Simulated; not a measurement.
Kinetic energies: the exact non-interacting value of the Kohn-Sham orbitals and orbital-free approximations, as 100 (|E| - |E exact|)/|E exact|, negative where the magnitude is too small. Species: Lr+ [Rn] 5f14 7s2; Ne3+ [He] 2s2 2p3; Ar [Ar]; C4+ [He]; Ba5+ [Kr] 4d10 5s2 5p3. All-electron calculation, non-relativistic Kohn-Sham, PBE, spin-polarised, spherical densities, point nucleus. Program: a radial shooting solver on a logarithmic mesh with Libxc functionals. Every spin shell is full or empty, so the densities are truly spherical. Functionals are evaluated on that one density, not self-consistently.

| functional | Lr+ | Ne3+ | Ar | C4+ | Ba5+ |
|---|---|---|---|---|---|
| exact (hartree) | 33556.7 | 124.031 | 526.733 | 32.2982 | 7877.45 |
| Thomas-Fermi | -4.24 | -8.63 | -7.05 | -8.97 | -5.15 |
| von Weizsacker | -67.50 | -24.41 | -41.56 | 0.00 | -59.90 |
| TF + vW | +28.26 | +66.96 | +51.39 | +91.03 | +34.95 |
| TF + vW/5 | +2.26 | +6.49 | +4.64 | +11.03 | +2.87 |
| APBEK | +0.06 | +0.20 | +0.29 | +1.55 | +0.08 |
| revAPBEK | +0.18 | +0.77 | +0.62 | +2.44 | +0.25 |
| Thakkar | -0.84 | +0.12 | -0.09 | +1.91 | -0.64 |
| Pearson | -0.76 | -2.78 | -1.42 | -2.86 | -0.92 |
| LKT | +14.48 | +41.34 | +29.12 | +61.74 | +18.38 |
| PG1 | +11.26 | +34.78 | +23.47 | +54.33 | +14.41 |
| DePristo-Kress | -0.19 | -0.51 | +0.09 | +2.21 | -0.14 |
| Ernzerhof | -0.45 | +1.10 | +0.01 | +5.89 | -0.44 |

Run times: 5 timed runs behind this took 0.11 to 0.51 s of wall time each (median 0.2 s), on one thread (processor not recorded).
